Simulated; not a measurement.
Reactions of `O[SiH2]C[AsH2]`.

Calculated with an electronic-structure code (gas phase, PBE0-D4/def2-TZVP geometries, no zero-point term in ΔE). CBS: MP2 limit from def2 TZ/QZ plus the TZ coupled-cluster correction, frozen cores. This one scheme is used for every species. Functionals use def2-TZVPP. For As outer-core shells are correlated without core-valence functions, which leaves a few kJ/mol of doubt a bond. Scalar relativity is left out up to krypton. Each species was taken in one conformer, which may not be the lowest.

```csv
reaction,MP2/CBS(def2) (eV),PBE0-D4 (eV),ωB97X-V (eV)
`O[SiH2]C[AsH2]` + `OCS[SiH3]` → `O[SiH2]S[SiH3]` + `OCC[AsH2]`,-0.81,-0.76,-0.78
`O[SiH2]C[AsH2]` + `[SiH3]CBS` → `[SiH3]C[AsH2]` + `O[SiH2]CBS`,0.04,0.03,0.02
`O[SiH2]C[AsH2]` + `C=C[SiH](O)O` → `C=C[SiH](O)[SiH2]O` + `OC[AsH2]`,2.77,2.39,2.47
`O[SiH2]C[AsH2]` + NH₃ → `NC[SiH2]O` + arsine,0.81,0.65,0.60
```

Question: Give the CCSD(T)/CBS values in the same order. (Estimate.)

Answer: Computed: -0.78, 0.04, 2.60, 0.72 eV.

Largest T1 diagnostic: 0.013, for `[SiH3]CBS`.

Wall times of runs on species here: PBE0-D4/def2-TZVP vibrational analysis (9 runs), 4.7 s to 3.5 min each. They ran on 2 to 4 threads of various AMD EPYC and Arm Neoverse processors (where recorded). Some shared hosts; development build.
